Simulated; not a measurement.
The input (input.yaml):

```yaml
crystal:
  periodic: [false, false, false]
  atoms:
    - { symbol: Ga, position_ang: [0.0, 0.0, 0.0] }
    - { symbol: Cl, position_ang: [0.0, 0.0, 2.59] }
    - { symbol: Cl, position_ang: [1.9398, 0.0, -1.12] }
    - { symbol: H, position_ang: [-1.3596, 0.0, -0.785] }
    - { symbol: O, position_ang: [0.4396, -1.9341, 0.659] }
    - { symbol: H, position_ang: [-0.1933, -2.5903, 0.2244] }
    - { symbol: H, position_ang: [0.314, -1.3815, 1.8346] }
basis:
  gaussian: { orbitals: def2-SVP }
hamiltonian:
  xc: lda
relax:
  f_tol: 0.15
  max_steps: 25
  restrain:
    - { distance: [0, 4], at: 1.79, k: 30.0 }
    - { distance: [6, 1], at: 1.37, k: 30.0 }
    - { distance: [0, 1], at: 3.44, k: 30.0 }
    - { distance: [6, 4], at: 2.21, k: 30.0 }
output:
  orbitals: {}
```

Command:

```bash
$ dft run input.yaml --threads 2 --pin off --max-ram 3072MiB --backend cpu --events-out ev --progress --plain --runs-dir out
```

Hardware: 2 threads of AMD EPYC 7R43 64-Core Processor (Zen 3), with other jobs on the host.

Q: Roughly how long does this run take, and how much memory?

A: 15 s, with a peak of 0.15 GiB, for 7 ionic steps.
